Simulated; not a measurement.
A set of 12 reactions (redistribution), with CCSD(T)/CBS values in kJ/mol:

```tsv
reaction	ΔE
`C[SiH2][AsH2]` + `CC[Se][SiH2]C` → `C[SiH2][SiH2][AsH2]` + `CC[Se]C`	103.2
`[NH2][GaH][Br]` + `[Cl][In]([Cl])[Br]` → `[Br][GaH][Br]` + `[NH2][In]([Cl])[Cl]`	34.6
`O[SiH]([SiH3])O[SiH3]` + `[OH][Al]([F])[CH2]Cl` → `O[SiH]([SiH3])CCl` + `[OH][Al]([F])[O][SiH3]`	-33.7
`C[S][Mg][F]` + `[SiH3]OP` → `[F][Mg][O][SiH3]` + `CSP`	-67.2
`[CH3][SnH]([F])[Br]` + `CCOBCl` → `[F][SnH]([Cl])[Br]` + `CBOCC`	0.9
`COBB(F)Cl` + `O[SiH2][SiH3]` → `COB[SiH3]` + `O[SiH2]B(F)Cl`	15.6
`B[Si](O)(F)Cl` + `FC#C[TeH]` → `BC#CF` + `O[Si](F)(Cl)[TeH]`	-158.8
`[NH2][GaH][Br]` + `[CH3][W](=[O])(=[S])[Cl]` → `[Cl][GaH][Br]` + `[CH3][W]([NH2])(=[O])=[S]`	-22.9
`C[N]([GeH3])[SiH2]F` + `[AlH2][CH2][SiH3]` → `F[SiH2][CH2][AlH2]` + `C[N]([SiH3])[GeH3]`	18.2
`[NH2][SnH2][Cl]` + `[SiH3]C[SiH2]Br` → `[NH2][SnH2][CH2][SiH3]` + `Cl[SiH2]Br`	27.1
`C[O][SnH2][CH]=N` + `FB(S)S` → `C[O][SnH2][SH]` + `N=CB(F)S`	-27.6
`CO[SiH2][O][GeH3]` + `C[CH2][SnH3]` → `CO[SiH2][SnH3]` + `CC[O][GeH3]`	163.0
```

Program: an electronic-structure code. Geometries: PBE0-D4/def2-TZVP. ΔE: electronic, gas phase. CBS: MP2 limit from def2 TZ/QZ plus the TZ coupled-cluster correction, frozen cores. DFT in def2-TZVPP. B3LYP here is the variant with VWN-RPA as its local correlation; programs differ in this. def2 core potentials past Kr. For As, Br, Ga, Ge, In, Mg, Se, Sn, Te, W outer-core shells are correlated without core-valence functions, which leaves a few kJ/mol of doubt a bond. Scalar relativity is left out up to krypton. One conformer a species, not always the lowest. Close contacts that the SMILES don't draw, and that count in the energies: Cl···Al 2.59 Å in `[OH][Al]([F])[CH2]Cl`.

(1) Give the mean, mean absolute and largest difference (level minus CCSD(T)/CBS, kJ/mol) for: PBE-D4, r2SCAN-D4, PBE0-D4, B3LYP-D4, ωB97X-V, ωB97M-V, B2PLYP, r2SCAN, PBE0, B3LYP, MP2/def2-TZVPP, SCS-MP2/def2-TZVPP, CCSD(T)/def2-TZVPP, HF/def2-QZVPP. (An estimate is asked.)

The largest T1 diagnostic in the set is 0.023, for `[CH3][W](=[O])(=[S])[Cl]` (customary mark 0.02).

CCSD(T)/CBS is a level of theory with its own doubt, and the functionals carry their triple-zeta basis error, so these figures describe this set and don't rank the functionals.

Answers

(1) The program gave:
| level | mean | mean absolute | largest |
| --- | --- | --- | --- |
| PBE-D4 | -3.0 | 6.9 | -29.3 |
| r2SCAN-D4 | -1.5 | 4.3 | -13.2 |
| PBE0-D4 | -2.2 | 5.4 | -19.7 |
| B3LYP-D4 | -1.0 | 4.5 | -10.8 |
| ωB97X-V | -0.3 | 4.5 | -9.7 |
| ωB97M-V | 0.1 | 3.8 | 9.7 |
| B2PLYP | 0.4 | 2.0 | 6.0 |
| r2SCAN | -1.5 | 4.3 | -12.8 |
| PBE0 | -2.1 | 5.4 | -20.5 |
| B3LYP | -0.8 | 4.6 | -12.5 |
| MP2/def2-TZVPP | 2.2 | 4.6 | 12.4 |
| SCS-MP2/def2-TZVPP | 2.1 | 3.6 | 8.9 |
| CCSD(T)/def2-TZVPP | 0.8 | 3.1 | 7.9 |
| HF/def2-QZVPP | 1.1 | 10.2 | 19.6 |

Wall-clock times of runs on species here (4 to 15 atoms): PBE-D4/def2-TZVPP single point (47 runs), 1.2 to 18 s each on 2 to 4 threads, plus one NVIDIA H100 GPU for 3 of the runs; B3LYP-D4/def2-TZVPP single point (47 runs), 2 to 22 s each on 2 to 4 threads, plus one NVIDIA H100 GPU for 3 of the runs; CCSD(T)/def2-QZVPP single point, 6.5 s on one NVIDIA H100 GPU, with 2 threads; wB97M-V/def2-TZVPP single point (47 runs), 3.9 to 39 s each on 2 to 4 threads, plus one NVIDIA H100 GPU for 3 of the runs; PBE0-D4/def2-TZVP relaxation (47 runs), 10 s to 3.8 min each on 2 to 4 threads, plus one NVIDIA H100 GPU for 5 of the runs; PBE0-D4/def2-TZVP vibrational analysis (38 runs), 33 s to 9.5 min each on 2 to 4 threads, plus one NVIDIA H100 GPU for 2 of the runs. They ran on various AMD EPYC, Arm Neoverse and Intel Xeon processors (where recorded). Some hosts and some GPUs were shared with other jobs. The program was a development build.
